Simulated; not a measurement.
C₂H₈AlClS, singlet, at a GFN2-xTB geometry (such geometries of metal compounds can be far from the true shape), with bond 5-3 at 1.8 times its length; SC-NEVPT2/STO-3G, CASSCF(6,4).

The program was given this input:
Input:
```yaml
crystal:
  periodic: [false, false, false]
  atoms:
    - {symbol: Al, position_ang: [0.46316001, 0.45156766, 0.18098517]}
    - {symbol: Cl, position_ang: [1.35528483, -0.57808423, -1.34875790]}
    - {symbol: C, position_ang: [0.85251787, -0.22134812, 2.03162027]}
    - {symbol: H, position_ang: [0.85332703, -1.31298163, 2.13973218]}
    - {symbol: H, position_ang: [-0.33164352, 0.49243410, 3.43397284]}
    - {symbol: H, position_ang: [1.86238829, 0.09418261, 2.31418804]}
    - {symbol: C, position_ang: [-0.30110324, 2.25724434, -0.17812650]}
    - {symbol: H, position_ang: [-0.92844014, 2.63197724, 0.63509684]}
    - {symbol: H, position_ang: [-0.91359875, 2.28171906, -1.08686736]}
    - {symbol: H, position_ang: [0.48067650, 3.00871753, -0.32782609]}
    - {symbol: S, position_ang: [-1.91294987, -0.78707190, 0.08322969]}
    - {symbol: H, position_ang: [-1.27374471, -1.94059949, 0.24549052]}
    - {symbol: H, position_ang: [-2.03747084, -0.60338746, 1.39291995]}
basis:
  gaussian:
    orbitals: STO-3G
magnetization: {spin_polarized: false}
correlation: {method: sc_nevpt2, electrons: all, active_space: {window: {electrons: 6, orbitals: 4}}}
```

It wrote (shortened):

```
Functional definition: HF
535 factors; integrals over basis functions are off by at most 7.4e-5 eV
mean field evaluation 1: about -31730.5815 eV, gradient 1.9e1 eV
mean field evaluation 2: about -31730.6674 eV, gradient 1.9e1 eV
mean field evaluation 4: about -31732.5427 eV, gradient 2.5e0 eV
mean field evaluation 8: about -31732.5723 eV, gradient 4.7e-2 eV
mean field -31732.57237220 eV, -1166.1505255681 hartree, gradient 2.3e-6 eV, S^2 0.000000; 0 other end points of the search recorded, 0 dependent functions left out; unrestricted orbitals would lower it
reference -31732.57237220 eV, -1166.1505255681 hartree; 33, 33 occupied and 12, 12 virtual orbitals, 535 factors
state -31734.92092353 eV, -1166.2368332376 hartree
state -31734.92092353 eV, -1166.2368332376 hartree; corrected -31739.25048998 eV, -1166.3959418700 hartree
Total energy: -31739.25048998 eV, -1166.3959418700 hartree
```
